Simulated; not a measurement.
Values are calculated unless marked as measured or tabulated.
Ac+, configuration [Rn] 7s2 (the NIST ground configuration). Code: a radial shooting solver on a logarithmic mesh with Libxc functionals. Model: scalar-relativistic Kohn-Sham, PBEsol, spin-unpolarised, spherical densities, finite nucleus; Fermi nuclear charge, rms radius 5.6697 fm.

Local quantities along the radius. ELF = 1/(1 + alpha^2) is the electron localisation function; alpha = (tau - tau_W)/tau_unif compares the Pauli kinetic energy density with that of the uniform gas. tau is taken from the large components.

r (bohr)     ELF    alpha
0.000662   1.000  0.01888
0.0009044  1.000  0.02074
0.001245   0.999  0.02363
0.001715   0.999  0.02815
0.002343   0.999  0.03529
0.003227   0.998  0.04794
0.004444   0.995  0.07174
0.006071   0.986   0.1197
0.00836    0.948   0.2333
0.01151    0.789   0.5167
0.01573    0.464    1.075
0.02166    0.340    1.393
0.02983    0.553   0.8994
0.04075    0.739   0.5940
0.05612    0.616   0.7895
0.07728    0.351    1.360
0.1056     0.572   0.8658
0.1454     0.685   0.6779
0.2002     0.316    1.472
0.2735     0.568   0.8720
0.3767     0.689   0.6717
0.5146     0.341    1.390
0.7087     0.566   0.8760
0.976      0.563   0.8810
1.333      0.376    1.288
1.836      0.638   0.7530
2.529      0.384    1.267
3.455      0.286    1.579
4.758      0.867   0.3920
6.552      0.991  0.09505
8.951      0.999  0.03121

On this mesh the ELF has minima near r = 0.022, 0.077, 0.20, 0.51, 1.3, 3.0 bohr, which separate the shells, and maxima near 0.041 (0.74), 0.12 (0.69), 0.32 (0.71), 0.83 (0.66), 1.8 (0.64).

Time and hardware: the run behind this took 0.22 s (wall time) on one thread (processor not recorded).
